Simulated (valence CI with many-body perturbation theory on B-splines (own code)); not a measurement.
Og LXXX: what each term of the Hamiltonian does

Computed by valence CI with perturbative core correlation (CI+MBPT): three valence electrons over a frozen Dirac-Fock core [Kr], radial functions for each j: 9 s, 9 p, 10 d, 8 f, 5 g, 3 h, 1 i, with the one-electron correlation potential Σ1 (screened to all orders), the two-electron term Σ2, the three-electron term Σ3, Breit, model QED; selected single and double excitations, second order for the rest (own B-spline code, finite nucleus).

No measured spectrum was set against this ion. As an estimate, large intervals hold to a few tenths of a per cent, small ones and those within an open d or f shell to about a per cent. Only levels of the ground parity were solved; by the run's estimate the other parity begins above the list, which can be wrong where configurations are misplaced. The start configuration was taken from a lighter ion of the sequence.

Each rung adds one term. CI alone is the Dirac-Coulomb CI over the frozen core; QED comes last and gives the full result, which names the levels. Energies are above (4d3/2^3) J=3/2 on the same rung, in eV.

Levels are named by their leading jj configuration (3d3/2^4 stands for four electrons in 3d with j = 3/2), which in mixed levels can hold well under half, so a name can repeat and another be missing. Letters in brackets count levels of one name in rising energy.

| Level | CI alone |
| --- | --- |
| (4d3/2^2 4d5/2) J=5/2 [a] | 202.84 |
| (4d3/2^2 4d5/2) J=3/2 | 206.60 |
| (4d3/2^2 4d5/2) J=9/2 | 211.44 |
| (4d3/2^2 4d5/2) J=7/2 | 211.87 |
| (4d3/2^2 4d5/2) J=1/2 | 211.06 |
| (4d3/2^2 4d5/2) J=5/2 [b] | 230.14 |

Task: What do these energies become with core correlation, Breit and QED?

Result: (4d3/2^2 4d5/2) J=5/2 [a] 201.00 (-1.837); (4d3/2^2 4d5/2) J=3/2 204.92 (-1.685); (4d3/2^2 4d5/2) J=9/2 208.41 (-3.029); (4d3/2^2 4d5/2) J=7/2 209.19 (-2.679); (4d3/2^2 4d5/2) J=1/2 209.22 (-1.834); (4d3/2^2 4d5/2) J=5/2 [b] 227.96 (-2.187).

Task: How does the ionisation energy move along the ladder, and which term matters most?

Result: CI alone 6606.0, + Σ1 6609.4, + Σ2 6611.8, + Σ3 6611.8, + Breit 6603.5, + QED 6603.8 eV. The largest step is Breit, -8.3 eV.

Cost: the calculation behind this took 40 s of wall time on one thread of Arm Neoverse V2. The host was shared with other jobs.
